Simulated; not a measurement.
Si₃C₆F₆, a cluster was relaxed with r2SCAN-D4 (def2-SVP) in these states: charge +1 doublet, neutral singlet. The geometries follow in no particular order.

A:

```csv
atom,x (Å),y (Å),z (Å)
F1,-2.327,1.320,2.755
Si2,-0.811,1.024,2.330
F3,0.131,1.452,3.553
C4,-0.359,1.885,0.795
C5,0.010,2.044,-0.369
Si6,0.577,1.622,-2.043
F7,-0.448,2.129,-3.165
F8,2.010,2.261,-2.366
C9,0.648,-0.192,-1.964
C10,0.558,-1.328,-1.496
Si11,0.234,-2.646,-0.287
F12,-0.913,-3.645,-0.788
F13,1.546,-3.517,0.010
C14,-0.288,-1.693,1.169
C15,-0.567,-0.716,1.866
```

B:

```
atom   x (Å)   y (Å)   z (Å)
  F1   0.363   3.490  -1.677
 Si2   0.897   2.001  -1.721
  F3   2.177   1.848  -2.640
  C4  -0.383   0.744  -1.989
  C5  -1.105  -0.223  -1.701
 Si6  -1.926  -1.635  -0.839
  F7  -3.473  -1.356  -0.635
  F8  -1.657  -3.000  -1.600
  C9  -1.025  -1.586   0.773
 C10  -0.263  -1.292   1.706
Si11   1.036  -0.360   2.563
 F12   0.540   0.459   3.824
 F13   2.354  -1.183   2.861
 C14   1.250   0.743   1.088
 C15   1.215   1.350  -0.014
```

Question: Judge from the bond lengths which geometry belongs to which state (an estimate).

Answer: A is the neutral singlet (Si2–C15 1.817 Å, Si11–C14 1.817 Å, Si6–C9 1.817 Å); B is the charge +1 doublet (Si2–C15 1.854 Å, Si11–C14 1.854 Å, Si6–C9 1.847 Å).

Run times: of two timed runs behind this (r2SCAN-D4/def2-SVP relaxation; inputs of 15 atoms), the shorter took 23 s of wall time and the longer 84 s, on 4 threads of Arm Neoverse V1. Launch command: `dft run in.yaml --threads 4 --pin off --events-out ev --progress --plain --max-ram 6963MiB`. The hosts were shared, and the program was a development build.
